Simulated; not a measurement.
C4H8CuN2O4⁺, that is Cu(en)(ox) with one electron fewer, relaxed as a triplet with UKS r2SCAN-D4/def2-SVP, starting from the r2SCAN-D4/def2-SVP geometry of the neutral doublet. Force threshold 0.03 eV/Å.

Start:

Cartesian coordinates in Å:
```
Cu 0.194 0.210 -0.586
N -1.428 -0.776 0.232
C -1.055 -1.245 1.573
C -0.191 -0.180 2.248
N 0.917 0.171 1.350
H -2.221 -0.130 0.253
H -1.691 -1.529 -0.406
H -1.925 -1.490 2.208
H -0.470 -2.173 1.454
H -0.792 0.730 2.412
H 0.143 -0.532 3.239
H 1.685 -0.503 1.399
H 1.327 1.086 1.544
O 1.675 1.174 -1.252
C 1.578 1.382 -2.546
O 2.397 1.986 -3.205
C 0.290 0.777 -3.194
O 0.068 0.878 -4.381
O -0.501 0.165 -2.341
```

Problem. Estimate the energy that the relaxation releases and the steps that it takes.

Solution. 58.2 kJ/mol, in 7 steps; 19 s on 2 threads of AMD EPYC 7R13 on a shared host and a share (18 GiB) of an NVIDIA H100 80GB HBM3. No frequencies were taken in this run, so the end may be a saddle point.

Problem. Does the start keep its bonding and symmetry?

Solution. Bonds lost: C15–C17 (atoms count from 1). Point group C2 at the start, C2 at the end, both within 0.05 Å.

Problem. Predict the relaxed structure.

Solution. 
```xyz
19

Cu    0.178    0.202   -0.543
N    -1.416   -0.769    0.228
C    -1.047   -1.253    1.581
C    -0.204   -0.183    2.256
N     0.906    0.179    1.341
H    -2.209   -0.119    0.269
H    -1.719   -1.530   -0.388
H    -1.933   -1.499    2.187
H    -0.465   -2.181    1.458
H    -0.803    0.725    2.432
H     0.165   -0.529    3.235
H     1.669   -0.506    1.390
H     1.332    1.080    1.582
O     1.685    1.173   -1.251
C     1.727    1.456   -2.473
O     2.416    2.023   -3.248
C     0.144    0.698   -3.272
O     0.087    0.861   -4.442
O    -0.513    0.172   -2.342
```
Bond lengths: 4 × C–O 1.18 to 1.25 Å; 2 × C–N 1.48 Å; 2 × Cu–N 2.02 Å; 2 × Cu–O 1.93 Å; 1 × C–C 1.52 Å; 4 × H–N 1.02 to 1.03 Å; 4 × C–H 1.10 Å.
